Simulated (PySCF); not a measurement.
**Finite-field polarisability of O+ (oxygen, charge +1)**

[He] 2s2 2p3, high-spin 4S determinant. Calculation: PySCF 2.14, in aug-cc-pVQZ-DK; scalar relativity by spin-free X2C-1e. Frozen: 1s2. Energy changes in a uniform field (μhartree):

```tsv
axis	F (au)	HF	MP2	CCSD	CCSD(T)
x	0.0087	-99.445	-96.171	-96.463	-96.574
x	0.0174	-397.815	-384.746	-385.914	-386.357
```

Question: Derive α along x at CCSD(T) from the two fields.

Answer: With ΔE = −αF²/2 − γF⁴/24, α = −(16 ΔE(F) − ΔE(2F))/(6F²) = 2.552 bohr³.

Question: And the mean polarisability at each level?

Answer: HF 2.628, MP2 2.541, CCSD 2.549, CCSD(T) 2.552 bohr³.
